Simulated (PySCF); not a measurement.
Constitutional and geometric isomers with formula H7FSi3. All species are isolated molecules in the gas phase. One relaxed conformer stands for each flexible species; it need not be the lowest. Strings in code marks are SMILES.

Quantity: vertical ionisation energy (energy after one electron is removed minus that of the parent at the parent's geometry), in eV.

Case: `F[SiH2][SiH2][SiH3]` (F–Si–Si–Si torsion 53°). Geometry of `F[SiH2][SiH2][SiH3]` (neutral, multiplicity 1, Å):

```xyz
11

F     -1.9940     1.4082     0.8862
Si    -1.7550     0.6657    -0.5195
Si    -0.0818    -0.9502    -0.2576
Si     1.8326     0.0044     0.6878
H     -1.3411     1.6954    -1.5090
H     -3.0536     0.0805    -0.9447
H     -0.5776    -2.0673     0.5934
H      0.2320    -1.4932    -1.6106
H      2.9261    -0.9983     0.7932
H      2.2951     1.1327    -0.1640
H      1.5173     0.5221     2.0448
```

Q: Give the vertical ionisation energy (energy after one electron is removed minus that of the parent at the parent's geometry) at the level PBE0-D4/def2-TZVP (PySCF).

A: 9.96 eV.
